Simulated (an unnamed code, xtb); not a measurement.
One start relaxed at several levels (xtb for GFN2-xTB, else the unnamed code in def2-TZVP; the unnamed code runs restricted): GeH(CH3)3, start shape: seesaw, trans C/C.

```xyz
14

Ge     0.1233    -0.4586     0.3804
C      0.7491     0.8678     1.7766
H      0.9158     0.3503     2.7213
H      1.6794     1.3308     1.4476
H     -0.0105     1.6374     1.9137
C     -0.5024    -1.7850    -1.0157
H     -0.6691    -1.2675    -1.9605
H      0.2572    -2.5546    -1.1528
H     -1.4327    -2.2480    -0.6867
C      0.0165     1.0311    -0.9869
H      0.3148     1.9718    -0.5242
H      0.6835     0.8090    -1.8199
H     -1.0064     1.1156    -1.3538
H     -1.1184    -0.7997     1.2610
```
Charge 0, spin multiplicity 1.

Bonds are judged by distance (1.2 times the sum of covalent radii, 1.32 for bridging hydrogen, 1.5 where pieces are held stiffly; atoms across a flat four-ring of two O, N, S or halogen bridges, and doubly bridged s-block atoms, are not joined).

| level | first stationary point | lowering from it (kcal/mol) | final structure | point group | C–Ge bonds (Å) | C–H bonds (Å) | Ge–H bonds (Å) | lowest mode (cm⁻¹) | rough cost (core-s, shared machine) |
|---|---|---|---|---|---|---|---|---|---|
| GFN2-xTB | minimum | 0.0 | same bonds, tetrahedral | C3v | 1.977 to 1.978 | 1.086 to 1.087 | 1.517 | 108 | - |
| PBE-D3(BJ) | minimum | 0.0 | same bonds, tetrahedral | C3v | 1.971 to 1.972 | 1.098 to 1.099 | 1.558 | 120 | 200 |
